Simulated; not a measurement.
Total energies of In₅Sb₄Cl₃, a halide-capped cluster cut from zinc blende InSb (3 Cl on the cations) from the program at PBE0-D4/def2-TZVP, gas phase (1 Eh = 27.2114 eV = 2625.5 kJ/mol). The reference geometry is relaxed at r2SCAN-D4/def2-SVP.

```xyz
12

In    0.247    0.556   -2.349
In    2.313   -0.750   -0.012
In   -0.336    1.677    1.244
In   -2.670    0.051   -0.620
In   -0.135   -1.571    2.241
Sb    1.830    2.007   -0.491
Sb   -1.949   -0.895   -3.070
Sb    1.660   -3.200    0.999
Sb   -2.455    0.071    2.215
Cl    2.357   -1.024   -2.664
Cl   -2.119    2.621   -0.648
Cl    1.258    0.459    3.155
```

| state | geometry | energy (Eh) |
| --- | --- | --- |
| charge 0 singlet | reference | -3292.47242 |
| charge 1 doublet | reference | -3292.23710 |
| charge -1 doublet | reference | -3292.57308 |
| free In atom (doublet) | – | -190.11398 |
| free Sb atom (quartet) | – | -240.22283 |
| free Cl atom (doublet) | – | -459.99739 |

In the def2 sets In, Sb take a core potential; there is no spin–orbit coupling. Single mean-field runs in def2-TZVP are fitted with def2-universal-jkfit.

(1) Work out the vertical ionisation energy to the doublet.

(2) Work out the vertical electron affinity, to the doublet.

(3) Give the fundamental gap IE − EA, the Mulliken electronegativity (IE + EA)/2 and the hardness (IE − EA)/2.

(4) What is the binding energy per atom against free atoms?

(1) E(charge 1 doublet) − E(charge 0 singlet) = -3292.23710 − (-3292.47242) = 0.23532 Eh = 6.40 eV. For comparison, −ε of the highest occupied level is 5.40 eV at this level, 1.00 eV less.

(2) E(charge 0 singlet) − E(charge -1 doublet) = -3292.47242 − (-3292.57308) = 0.10066 Eh = 2.74 eV. The basis lacks diffuse functions, which makes affinities too small.

(3) From the values in Eh: IE − EA = 0.23532 − 0.10066 = 0.13466 Eh = 3.66 eV; (IE + EA)/2 = 4.57 eV; (IE − EA)/2 = 1.83 eV. The HOMO–LUMO gap of the same run is 1.61 eV, 2.05 eV smaller than the fundamental gap.

(4) Atoms: 5 × (-190.11398) + 4 × (-240.22283) + 3 × (-459.99739) = -3291.45339 Eh. Binding: -3291.45339 − (-3292.47242) = 1.01903 Eh = 27.73 eV, or 2.31 eV for each of 12 atoms (no zero-point energy, no counterpoise term).

At PBE0-D4/def2-TZVP the charge 1 doublet is spin-contaminated (final ⟨S²⟩ up to 1.00, 0.75 for a pure state).

Cost: 3 timed runs behind this (PBE0-D4/def2-TZVP single point; inputs of 12 atoms) took 11 to 13 s of wall time each, on one NVIDIA H100 GPU, with 2 threads of AMD EPYC 7R13. Launch command: `dft run in.yaml --threads 2 --pin off --events-out ev --progress --plain --max-ram 32768MiB --backend cuda --devices 0, --max-vram 18GiB`. The hosts and some GPUs were shared, and the program was a development build.
